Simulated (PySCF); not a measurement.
The aim was a calculation of CH$_{3}$AlF$_{2}$, singlet, geometry from GFN2-xTB (such geometries of metal compounds can be far from the true shape) with LC-WPBE/6-31G, TDA (PySCF).

PySCF was given this input:
```python
from pyscf import gto, scf, dft, tdscf

mol = gto.Mole()
mol.atom = '''
    Al    0.052177    0.039718    0.002627
    C    -1.514313   -1.156925   -0.072149
    H    -1.317989   -2.025762   -0.700461
    H    -2.379848   -0.631623   -0.473649
    H    -1.769060   -1.535774    0.917591
    F     0.019540    1.605388   -0.516891
    F     1.522069   -0.425569    0.589698
'''
mol.basis = '6-31g'
mol.charge = 0
mol.spin = 0
mol.verbose = 4
mol.build()

mf = dft.RKS(mol)
mf.xc = 'lc_wpbe'
mf.max_cycle = 2
mf.kernel()
td = mf.TDA()
td.nstates = 5
td.kernel()
td.analyze()
```

It wrote (shortened):

```
      20 -> 22        0.28100
Excited State   2:      5.10370 eV    242.93 nm  f=0.0185
      18 -> 23       -0.12394
      19 -> 21        0.10692
      20 -> 21        0.26609
      20 -> 22        0.60415
      20 -> 24        0.15338
Excited State   3:      5.22762 eV    237.17 nm  f=0.0000
      17 -> 23        0.14698
      19 -> 21        0.27392
      19 -> 22        0.61080
      19 -> 24        0.16007
Excited State   4:      5.46875 eV    226.71 nm  f=0.0007
      18 -> 21       -0.63627
      18 -> 22        0.28174
Excited State   5:      5.77230 eV    214.79 nm  f=0.0185
      16 -> 21        0.13275
      16 -> 22        0.29568
      18 -> 23       -0.15474
      19 -> 21       -0.52355
      19 -> 22        0.23517

** Transition electric dipole moments (AU) **
state          X           Y           Z        Dip. S.      Osc.
  1         0.0007     -0.0009      0.0023      0.0000      0.0000
  2        -0.2183      0.2761     -0.1546      0.1478      0.0185
  3        -0.0005      0.0003      0.0059      0.0000      0.0000
  4         0.0176     -0.0233     -0.0667      0.0053      0.0007
  5        -0.2827      0.1762     -0.1411      0.1309      0.0185

** Transition velocity dipole moments (imaginary part, AU) **
state          X           Y           Z        Dip. S.      Osc.
  1        -0.0001     -0.0000      0.0018      0.0000      0.0000
  2        -0.0772      0.1005     -0.0556      0.0191      0.0681
  3        -0.0005      0.0006      0.0027      0.0000      0.0000
  4         0.0012     -0.0025     -0.0062      0.0000      0.0002
  5        -0.0048     -0.0547      0.0164      0.0033      0.0103

** Transition magnetic dipole moments (imaginary part, AU) **
state          X           Y           Z
  1        -0.2551     -0.2144     -0.0036
  2         0.1663     -0.1872     -0.5691
  3        -0.4277     -0.3322     -0.0166
  4        -0.3530      0.4398     -0.2479
  5         0.0766     -0.0870     -0.2628
```

Diagnose this run.

The response ran on an unconverged SCF. The run doesn't converge: `WARN: Ground state SCF is not converged`. Mend: converge the SCF first.
```diff
 mf.xc = 'lc_wpbe'
-mf.max_cycle = 2
 mf.kernel()
```
The mended run converges to -481.86624 Eh.
